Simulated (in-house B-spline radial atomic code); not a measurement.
Ac⁸¹⁺: [He] 2s2 (2p1/2)2 (2p3/2)2

Level of theory: Dirac-Hartree-Fock, average of the jj configuration, Fermi nucleus of rms radius 5.66974 fm; calculated with a radial B-spline atomic code at the basis-set limit.

Effective charges: Z_r = [3n² - l(l+1)]/(2<r>) from the radius, Z_e = n√(-2ε) from the energy, and Slater's rules. Values are occupation-weighted means over j. An effective charge above Z reflects the relativistic contraction of the inner shells.

| shell | electrons | ε (eV) | <r> (bohr) | Z_r | Z_e | Slater |
| --- | --- | --- | --- | --- | --- | --- |
| 1s | 2 | -116700 | 0.0143 | 104.86 | 92.61 | 88.70 |
| 2s | 2 | -28303 | 0.05816 | 103.16 | 91.22 | 85.55 |
| 2p | 4 | -26077 | 0.05178 | 96.56 | 87.56 | 85.55 |

The least bound orbital is 2p3/2 at -24370 eV, while the most diffuse is 2s1/2 (<r> = 0.05816 bohr against 0.05639 bohr): energy order and size order differ.

For the 1s electron the small component carries 11.8 % of the norm, the zero-frequency Breit interaction raises the level by 404 eV, self-energy by 307.1 eV, and vacuum polarisation lowers it by 73.04 eV.

Timing: the calculation behind this took 0.19 s on one thread (processor not recorded).
